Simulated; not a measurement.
All-electron atom: F2+ in [He] 2s2 2p1 3d2 (not the ground configuration).

Method: scalar-relativistic Kohn-Sham, LDA (Slater exchange, Perdew-Wang correlation), spin-unpolarised, spherical densities, finite nucleus; Fermi nuclear charge, rms radius 2.8976 fm; computed with a radial shooting solver on a logarithmic mesh with Libxc functionals.

Energy parts (Ry):
part                      energy
total                 -186.51390
kinetic                186.24612
electron-nucleus      -417.79270
Hartree                 59.93606
exchange-correlation   -14.90337

Orbitals (lengths in bohr, moments of r in powers of bohr; <r^-3> diverges for s and p1/2; r(max) is where P^2 peaks):
[
 {"orbital": "1s", "occ.": "2", "eigenvalue (Ry)": "-55.04530", "r(max)": "0.1148", "<1/r>": "8.606", "<r^2>": "0.04206", "<r^-3>": "-"},
 {"orbital": "2s", "occ.": "2", "eigenvalue (Ry)": "-6.83173", "r(max)": "0.7021", "<1/r>": "1.723", "<r^2>": "0.8553", "<r^-3>": "-"},
 {"orbital": "2p", "occ.": "1", "eigenvalue (Ry)": "-5.58726", "r(max)": "0.5953", "<1/r>": "1.647", "<r^2>": "0.7570", "<r^-3>": "13.53"},
 {"orbital": "3s", "occ.": "0", "eigenvalue (Ry)": "-1.68642", "r(max)": "2.225", "<1/r>": "0.5665", "<r^2>": "6.989", "<r^-3>": "-"},
 {"orbital": "3p", "occ.": "0", "eigenvalue (Ry)": "-1.38514", "r(max)": "2.324", "<1/r>": "0.5223", "<r^2>": "7.877", "<r^-3>": "1.971"},
 {"orbital": "3d", "occ.": "2", "eigenvalue (Ry)": "-1.00066", "r(max)": "2.205", "<1/r>": "0.4531", "<r^2>": "8.432", "<r^-3>": "0.1991"},
 {"orbital": "4d", "occ.": "0", "eigenvalue (Ry)": "-0.42732", "r(max)": "5.979", "<1/r>": "0.2213", "<r^2>": "43.91", "<r^-3>": "0.06737"},
 {"orbital": "4f", "occ.": "0", "eigenvalue (Ry)": "-0.36065", "r(max)": "5.082", "<1/r>": "0.1944", "<r^2>": "39.27", "<r^-3>": "0.01197"}
]

The highest occupied level is 3d at -13.615 eV. The configuration is held as typed, so some empty levels lie below it. The electron density at the nucleus is 471.1 e/bohr^3 (large components only). Summed over all electrons, <r^2> = 19.42 bohr^2, which gives a Langevin (diamagnetic) susceptibility term of -15.4 x 10^-6 cm^3/mol.

Cost: the run behind this took 0.06 s of wall time on one thread (processor not recorded).
